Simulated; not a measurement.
Reaction (substitution at a C–O bond): `CO[SiH2]SC` + `O[SiH2][S][GeH3]` → `CO[SiH2][S][GeH3]` + `CS[SiH2]O`

Gas-phase electronic energies from the program, PBE0-D4/def2-TZVP geometries. CBS: MP2 limit from def2 TZ/QZ plus the TZ coupled-cluster correction, frozen cores. DFT in def2-TZVPP. B3LYP here is the variant with VWN-RPA as its local correlation; programs differ in this. For Ge outer-core shells are correlated without core-valence functions, which leaves a few kJ/mol of doubt a bond. Scalar relativity is left out up to krypton. One conformer a species, not always the lowest.

```tsv
level	ΔE (eV)
PBE-D4	0.03
B3LYP-D4	0.02
B2PLYP	0.02
r2SCAN	0.02
PBE0	0.02
CCSD/def2-TZVPP	0.01
HF/def2-QZVPP	0.01
MP2/def2-QZVPP	0.02
```

Problem. What does CCSD(T)/CBS give? (An estimate is asked.)

Solution. The program gave: +0.02 eV. The listed levels differ from it by 0.01, 0.00, 0.00, 0.00, 0.00, -0.01, -0.01, 0.00 eV.

Largest T1 diagnostic among the species: 0.012.

CCSD(T)/CBS has its own doubt, a few kJ/mol and more with outer-core shells, so smaller differences from it don't rank the levels.

Wall-clock times of runs on species here: PBE0-D4/def2-TZVP vibrational analysis (2 runs), 2.5 to 3 min each. They ran on 2 threads of AMD EPYC 7R13 or Arm Neoverse V1, plus one NVIDIA H100 GPU for one of the runs. Shared hosts and GPUs; development build.
